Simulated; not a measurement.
Fr7+, 80 electrons, occupied as [Hg].

All-electron calculation, scalar-relativistic Kohn-Sham, r2SCAN, spin-unpolarised, spherical densities, finite nucleus; meta-GGA in the generalised Kohn-Sham scheme; Fermi nuclear charge, rms radius 5.6951 fm. Program: a radial shooting solver on a logarithmic mesh with Libxc functionals.

Energy parts (eV):
total: -659619.68
kinetic: 758856.63
electron-nucleus: -1649686.22
Hartree: 242794.46
exchange-correlation: -11584.55

Orbitals (lengths in bohr, moments of r in powers of bohr; <r^-3> diverges for s and p1/2; r(max) is where P^2 peaks; r(90%) holds 90 % of the orbital's charge):
orbital,occ.,eigenvalue (eV),r(max),<r^-3>,r(90%),<r^2>
1s,2,-101512.9,0.008953,-,0.0273,0.0003057
2s,2,-18673.38,0.05251,-,0.0970,0.004599
2p,6,-15800.92,0.04426,37610,0.0935,0.004006
3s,2,-4682.585,0.1482,-,0.235,0.02944
3p,6,-3869.803,0.1496,8947,0.244,0.03100
3d,10,-3100.509,0.1222,1039,0.230,0.02577
4s,2,-1203.914,0.3316,-,0.501,0.1382
4p,6,-936.7854,0.3516,2275,0.541,0.1593
4d,10,-645.4662,0.3559,237.9,0.580,0.1761
4f,14,-329.8153,0.3149,51.08,0.621,0.1860
5s,2,-307.5130,0.7045,-,1.06,0.6301
5p,6,-228.4887,0.7817,484.1,1.21,0.8013
5d,10,-139.7215,0.9014,39.73,1.48,1.161
6s,2,-102.4654,1.508,-,2.24,2.825
6p,0,-80.4334,1.739,105.7,2.57,3.742
7s,0,-47.7085,2.884,-,4.06,9.476

The highest occupied level is 6s at -102.47 eV. The electron density at the nucleus is 4.458e+06 e/bohr^3 (large components only). For comparison, the ionisation energy in NIST's Atomic Spectra Database is 106 eV (theoretical). In exact Kohn-Sham theory the highest level is minus the ionisation energy, but local and semilocal functionals leave it too shallow, through self-interaction and a potential that decays too fast; potentials with the right tail come closer.

Beside tabulated values, note that scalar-relativistic runs lack spin-orbit coupling.

The calculation behind this took 0.12 s of wall time on one thread (processor not recorded).
